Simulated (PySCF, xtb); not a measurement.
Al(H)(Cl)2(SH2) (AlCl2H3S), SMILES S.[Cl][AlH][Cl] (of its parts, which are bonded in the computed structure), neutral, multiplicity 1.

GFN2-xTB run with xtb 6.7.1 at its own geometry gives an orbital gap of 4.72 eV and a dipole moment of 2.74 D.

Geometry optimised at PBE0-D3(BJ)/def2-SVP.

Problem. What does ωB97X/def2-TZVP run with PySCF give? (An estimate is asked for; the answer gives what the named calculation found.)

Solution. gap 12.11 eV (levels -10.96 and 1.15 eV), dipole 4.05 D.
